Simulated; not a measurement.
All-electron atom: Es+ in [Rn] 5f11 7s1.

Calculated with a radial shooting solver on a logarithmic mesh with Libxc functionals: non-relativistic Kohn-Sham, TPSS, spin-unpolarised, spherical densities, point nucleus; meta-GGA in the generalised Kohn-Sham scheme; relativity is left out, which matters for an element this heavy.

Energy parts (eV):
part                       energy
total                  -831274.84
kinetic                 831119.38
electron-nucleus      -1972192.73
Hartree                 323149.78
exchange-correlation    -13351.28

Orbitals (lengths in bohr, moments of r in powers of bohr; <r^-3> diverges for s and p1/2; r(90%) holds 90 % of the orbital's charge):
orbital  occ.  eigenvalue (eV)  r(90%)  <r^-3>
1s          2        -117047.3  0.0271       -
2s          2        -20603.00  0.0975       -
2p          6        -19979.21  0.0865   35370
3s          2        -5318.148   0.229       -
3p          6        -5008.813   0.222    8136
3d         10        -4432.880   0.198    1493
4s          2        -1394.356   0.471       -
4p          6        -1247.576   0.474    2179
4d         10        -973.6145   0.476   371.0
4f         14        -591.5773   0.467   99.61
5s          2        -306.8385   0.946       -
5p          6        -247.3962   0.988   547.5
5d         10        -142.1370    1.10   79.46
6s          2         -44.7376    2.20       -
6p          6         -28.7690    2.53   76.13
5f         11         -18.9341    1.67   11.91
7s          1          -7.5726    6.16       -

The highest occupied level is 7s at -7.573 eV. The density falls to 0.001 e/bohr^3 at r = 4.63 bohr. For comparison, the ionisation energy in NIST's Atomic Spectra Database is 12.2 eV (semi-empirical). In exact Kohn-Sham theory the highest level is minus the ionisation energy, but local and semilocal functionals leave it too shallow, through self-interaction and a potential that decays too fast; potentials with the right tail come closer.

Run on one thread of a shared host, so times are rough (Arm Neoverse N1): 0.22 s of CPU time, 0.22 s wall, 13 iterations on 2686 mesh points.

Beside tabulated values, note that spin-unpolarised runs miss the spin-polarisation part of the exchange energy of open shells.
